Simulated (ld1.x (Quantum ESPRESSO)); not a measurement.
## Building the ultrasoft potential for P (Z = 15) (LDA (PZ), scalar-relativistic).

- Element: P
- Generator: ld1.x (Quantum ESPRESSO) 7.5
- Type: ultrasoft
- Functional: LDA (PZ)
- Relativity: scalar-relativistic
- Frozen core: [Ne]
- Valence charge: 5
- Reference configuration: 3s2 3p2 (charge +1)
- Partial waves: 3s (bound): rcut 0.95, rcutus 1.20 bohr; 3s channel at -1.35 Ry: rcut 0.95, rcutus 1.20 bohr; 3p (bound): rcut 1.25, rcutus 1.60 bohr; 3p channel at 0.85 Ry: rcut 1.25, rcutus 1.60 bohr
- Local potential: all-electron potential smoothed inside 1.15 bohr (lloc = -1)
- Core correction: none
- Augmentation charge: built from norm-conserving waves at rcut, not smoothed further

Q: Does the generator finish with these settings?

A: No. ld1.x (Quantum ESPRESSO) 7.5 stopped with "run_pseudo: Errors in PS-KS equation": the pseudo-atom solver did not find the valence states with the expected number of nodes, which is the usual sign of a ghost state. Before that it printed "Warning: n=1, l=0 expected 0 nodes, found 1".

Run time: the run behind this lasted 0.42 s of wall time on one thread (processor not recorded).
